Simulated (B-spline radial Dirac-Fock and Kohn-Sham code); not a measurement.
## Cf 5f5/2: cross section and angular parameters

System: the Cf atom, [Rn] 5f10 7s2; threshold 10.08 eV (orbital energy of the model). Level of theory: Dirac-Hartree-Slater photoionisation with a Latter tail; cross sections with all multipoles, angular parameters from the dipole term and its interference with E2; a radial finite-basis atomic code.

For linearly polarised light dσ/dΩ = σ/(4π) [1 + β P₂(cos θ) + (δ + γ cos²θ) sin θ cos φ], with θ from the polarisation vector and φ the angle between the beam and the projection of the electron momentum on the plane normal to the polarisation.

```
hν (eV)  σ (kb)       β       γ       δ
    113    4980   0.489  -0.007   0.008
    192     281   1.374  -0.155   0.014
    200     193   1.522  -0.207   0.021
    216    88.0   1.791  -0.374   0.050
    223    62.3   1.827  -0.479   0.072
    250    26.4   0.237  -0.708   0.177
    270    32.6  -0.932  -0.352   0.134
    300    57.4  -0.820  -0.059   0.062
    486     135   0.272   0.033  -0.004
    870    78.1   0.802  -0.026   0.006
    963    65.7   0.864  -0.027   0.011
   1150    46.7   0.954  -0.016   0.021
 1253.6    39.0   0.990  -0.004   0.027
 1486.9    26.5   1.049   0.033   0.038
   1850    15.5   1.100   0.108   0.055
   2510    6.76   1.131   0.266   0.083
   2800    4.93   1.132   0.338   0.094
   3440    2.65   1.121   0.493   0.118
   4000    1.64   1.103   0.622   0.139
 5414.7   0.598   1.047   0.909   0.189
   5960   0.429   1.025   1.008   0.207
   6000   0.419   1.024   1.015   0.209
   6390   0.335   1.008   1.081   0.222
   7050   0.236   0.983   1.186   0.244
   7530       ?       ?       ?       ?
   7670   0.173   0.960   1.277   0.264
 9251.7  0.0860   0.905   1.481   0.316
  10500  0.0529   0.867   1.618   0.355
  11400  0.0384   0.841   1.706   0.383
  12900  0.0236   0.801   1.836   0.428
```

Task: Give the values at 7530 eV.

Result: σ = 0.185 kb, β = 0.965, γ = 1.257, δ = 0.260.

Values without a named source are computed, but for edge energies of neutral atoms, which are taken from tables.
